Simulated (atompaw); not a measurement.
## What the settings do to the PAW (atompaw) potential of manganese (Mn)

Base potential:

```json
{"Element": "Mn (Z = 25)", "Generator": "atompaw 4.2.0.5", "Type": "PAW", "Functional": "LDA (PW92)", "Relativity": "scalar-relativistic", "Frozen core": "[Ar]", "Valence charge": "7", "Reference configuration": "3d5 4s1 4p0 (charge +1)", "Partial waves": "4s (bound): rc 2.65 bohr; 4s channel at 0.3 Ry: rc 2.65 bohr; 4p (bound, empty): rc 3.00 bohr; 4p channel at 0.95 Ry: rc 3.00 bohr; 3d (bound): rc 1.10 bohr; 3d channel at 3.55 Ry: rc 1.10 bohr", "Local potential": "troulliermartins scheme with l = 3 at 0.5 Ry, radius 2.15 bohr", "Core correction": "smooth core density matched at 2.95 bohr", "Augmentation charge": "besselshape compensation charge, radius 2.20 bohr; PAW radius 3.00 bohr; waves and projectors: custom rrkj vanderbiltortho"}
```

Cutoffs, loose and tight: the cutoffs (Ry, on a coarse ladder) from which the occupation-weighted sum of valence levels, in a spherical-Bessel basis at the reference potential, stays within 10 and 1 mRy of its value at 400 Ry. They see the waves, projectors and local potential, not the compensation charge or the core. A dash means not determined.

A true bound ghost makes a file unfit for plane-wave use even where its test errors are small: the radial tests pick states by their node count and pass the ghost by.

```tsv
change	outcome	cutoff, loose	cutoff, tight	bound ghosts
base	generated	90 Ry	140 Ry	none
functional PBE	generated	90 Ry	140 Ry	none
augmentation besselshape compensation charge, radius 2.20 bohr; PAW radius 3.00 bohr; waves and projectors: custom polynom vanderbiltortho	generated	100 Ry	140 Ry	s
wave 3d channel at 3.55 Ry: rc 1.10 bohr becomes 3d channel at 3.49 Ry: rc 1.10 bohr	generated	90 Ry	140 Ry	none
augmentation besselshape compensation charge, radius 2.20 bohr; PAW radius 3.00 bohr; waves and projectors: custom rrkj gramschmidtortho	generated	90 Ry	140 Ry	none
all radii scaled by about 1.21 (s 3.20, p 3.62, d 1.32 bohr); local potential troulliermartins scheme with l = 3 at 0.5 Ry, radius 2.60 bohr; augmentation besselshape compensation charge, radius 2.66 bohr; PAW radius 3.62 bohr; waves and projectors: custom rrkj vanderbiltortho; core correction smooth core density matched at 3.56 bohr	generated	60 Ry	100 Ry	none
wave 3d (bound): rc 1.10 bohr becomes 3d (bound): rc 1.68 bohr	generated	35 Ry	60 Ry	none
augmentation besselshape compensation charge, radius 1.32 bohr; PAW radius 3.00 bohr; waves and projectors: custom rrkj vanderbiltortho	generated	90 Ry	140 Ry	none
local potential troulliermartins scheme with l = 3 at 0.5 Ry, radius 2.82 bohr	generated	90 Ry	140 Ry	none
reference 3d5 4s0.5 4p0	generated	90 Ry	140 Ry	none
local potential bessel scheme, radius 2.15 bohr	generated	90 Ry	140 Ry	none
```

(1) What comes out with this change to the base: core [Ne], valence charge 15; reference 3s2 3p6 3d5 4s1.75 4p0.25; waves now 3s (bound): rc 0.95 bohr; 4s (bound): rc 1.60 bohr; 3p (bound): rc 1.05 bohr; 4p (bound): rc 0.35 bohr; 3d (bound): rc 1.85 bohr; 3d channel at 1.85 Ry: rc 1.85 bohr; local potential troulliermartins scheme with l = 3 at 0.5 Ry, radius 1.60 bohr; core correction smooth core density matched at 1.60 bohr; augmentation besselshape compensation charge, radius 1.35 bohr; PAW radius 1.85 bohr; waves and projectors: custom rrkj vanderbiltortho?

(2) What comes out with this change to the base: wave 4s (bound): rc 2.65 bohr becomes 4s (bound): rc 2.12 bohr?

## Answers

(1) outcome: failed: atompaw: The overlap operator has at least one negative eigenvalue!. Cause: the overlap operator built from these waves and projectors is not positive definite.

(2) outcome: generated; cutoff, loose: 90 Ry; cutoff, tight: 140 Ry; bound ghosts: s.

Time and hardware: 13 timed runs behind this (1 unconverged or failed) lasted 2.2 to 5.5 s of wall time each (median 2.5 s), on one thread (processor not recorded).
